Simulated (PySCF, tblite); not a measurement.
Isomers of C8H8SSi. Level: GFN2-xTB in tblite, geometry and Hessian alike; calculated harmonic values, unscaled, isolated species. Against measured fundamentals such values can be off by several per cent, at times by over 20. Modes of hydrogen on silicon and sulfur can be 10 to 20 % off. One conformer each.

Electronic energies: PBE0/pcSseg-1 single points on the GFN2-xTB geometries (PySCF, gas phase).

| SMILES | electronic energy, lowest = 0 (kcal/mol) |
| --- | --- |
| Sc1cccc2c1C=C[SiH2]2 | 0.0 |
| C#Cc1ccccc1S[SiH3] | 28.2 |
| C#C[SiH2]Sc1ccccc1 | 20.0 |
| C1=C[SiH2]C(c2cccs2)=C1 | 18.8 |

Question: How do GFN2-xTB zero-point energies change the relative energies?

Answer: 
```csv
SMILES,ZPE (kcal/mol),of it from modes above 1550 cm⁻¹,electronic (kcal/mol),"with ZPE, lowest = 0 (kcal/mol)",lowest mode (cm⁻¹),rings
Sc1cccc2c1C=C[SiH2]2,77.8,38.6,0.0,0.0,93,2
C1=C[SiH2]C(c2cccs2)=C1,78.7,35.4,18.8,19.7,49,2
C#C[SiH2]Sc1ccccc1,78.1,41.1,20.0,20.3,16i,1
C#Cc1ccccc1S[SiH3],76.5,40.2,28.2,26.9,42,1
```

The zero-point energies span 2.2 kcal/mol, from `C#Cc1ccccc1S[SiH3]` to `C1=C[SiH2]C(c2cccs2)=C1`. Slightly imaginary modes are left out of the zero-point energy: `C#C[SiH2]Sc1ccccc1` 16.2i cm⁻¹. The order is unchanged.

Question: And how do the electronic energies of GFN2-xTB itself compare?

Answer: `Sc1cccc2c1C=C[SiH2]2` 0.0; `C1=C[SiH2]C(c2cccs2)=C1` 18.2; `C#C[SiH2]Sc1ccccc1` 16.5; `C#Cc1ccccc1S[SiH3]` 6.9 kcal/mol, lowest = 0. Against the energies above, taken from the same isomer `Sc1cccc2c1C=C[SiH2]2`, the largest difference is 21.3 kcal/mol.

Question: What do entropy and thermal enthalpy add at 298.15 K and 1 bar (rigid rotor, harmonic oscillator, one conformer each)?

Answer: 
```
                 SMILES  point group  symmetry number  S (cal/(mol K))  H − H(0) (kcal/mol)  ZPE + H − H(0) − TS (kcal/mol)
   Sc1cccc2c1C=C[SiH2]2           Cs                1             95.5                 6.69                            56.1
C1=C[SiH2]C(c2cccs2)=C1           Cs                1             97.4                 6.72                            56.4
     C#Cc1ccccc1S[SiH3]           C1                1            105.2                 7.66                            52.8
```

Not tabulated: `C#C[SiH2]Sc1ccccc1` (lowest mode only 16i cm⁻¹).

Wall time of the runs with 18 atoms in the input: PBE0/pcSseg-1 NMR shielding in PySCF (4 runs), 46 s to 2.5 min each. They ran on one thread of various Arm Neoverse and Intel Xeon processors. Each time covers all that its run computed. The hosts were shared with other jobs.
